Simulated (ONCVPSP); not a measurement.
## Logarithmic derivatives: gallium (Ga), ONCV

gallium, optimised norm-conserving Vanderbilt (ONCV), made with ONCVPSP 4.0.1 (LDA (Perdew-Wang 92), scalar-relativistic). Core [Ne] 3s2, reference 3p6 3d10 4s2 4p1. Waves: 4s: rc 1.80 bohr, ncon 4, nbas 7, qcut 3.2 1/bohr, 2 projectors, debl 1.8 Ha; 3p+4p: rc 1.20 bohr, ncon 3, nbas 7, qcut 14.1 1/bohr, 3 projectors, debl 2.8 Ha; 3d: rc 0.85 bohr, ncon 4, nbas 8, qcut 14.4 1/bohr, 3 projectors, debl 3.9 Ha; f scattering state at 0.44 Ha: rc 1.50 bohr, ncon 3, nbas 8, qcut 7.8 1/bohr, 2 projectors, debl 3.4 Ha. Local part: polynomial inside 0.60 bohr (lpopt 5, dvloc0 3 Ha). Core correction: polynomial model core, fcfact 0.75.

The phase is arctan(r·R′/R) of the radial function R(r), unwrapped; energies in Ha, scanned from -5 to 5 Ha. A pole is an energy at which the radial function vanishes at the test radius. The pseudo phase is shifted by a multiple of π to meet the all-electron one at the reference energy, and phase errors are pseudo minus all-electron; the curves can meet again beyond the range given. Levels narrower than the energy grid can be missing from the lists of poles.

```csv
channel,radius (bohr),reference energy (Ha),"poles, all-electron","poles, pseudo",unbroken range about the reference energy with phases within 0.05 rad,phase error 1 Ha above the reference energy (rad)
s,1.82,-0.34,2.06,2.06,below 4.1,-0.000
p,1.22,-0.10,-3.05,-3.05,the whole range,+0.000
d,0.86,-0.71,2.38,2.38,the whole range,-0.000
f,1.52,0.44,none,4.88,below 4.8,-0.001
```

Note: ghosts flagged at negative energy: s at -286.1 eV; GHOST(+) flagged for f at 133.6 eV. A true bound ghost makes a file unfit for plane-wave use.

Phases in the s channel:

```csv
E (Ha),all-electron,pseudo
-4.96,1.350,1.335
-4.72,1.336,1.326
-4.48,1.323,1.316
-4.24,1.311,1.305
-4.00,1.297,1.292
-3.76,1.282,1.278
-3.52,1.265,1.261
-3.28,1.245,1.242
-3.04,1.222,1.219
-2.80,1.194,1.192
-2.56,1.160,1.158
-2.32,1.118,1.115
-2.08,1.063,1.061
-1.84,0.989,0.987
-1.60,0.887,0.885
-1.36,0.736,0.735
-1.12,0.508,0.507
-0.88,0.170,0.170
-0.64,-0.253,-0.253
-0.40,-0.642,-0.642
-0.16,-0.919,-0.919
0.08,-1.103,-1.103
0.32,-1.227,-1.227
0.56,-1.314,-1.314
0.80,-1.380,-1.380
1.04,-1.431,-1.431
1.28,-1.472,-1.472
1.52,-1.507,-1.507
1.76,-1.537,-1.537
2.00,-1.564,-1.564
2.24,-1.590,-1.590
2.48,-1.614,-1.615
2.72,-1.638,-1.639
2.96,-1.663,-1.665
3.20,-1.689,-1.694
3.44,-1.717,-1.726
3.68,-1.750,-1.765
3.92,-1.788,-1.815
4.16,-1.836,-1.887
4.40,-1.898,-2.003
4.64,-1.985,-2.226
4.88,-2.114,-2.754
```

Timing: the ONCVPSP run behind this took 6.6 s (wall time) on one thread (processor not recorded).
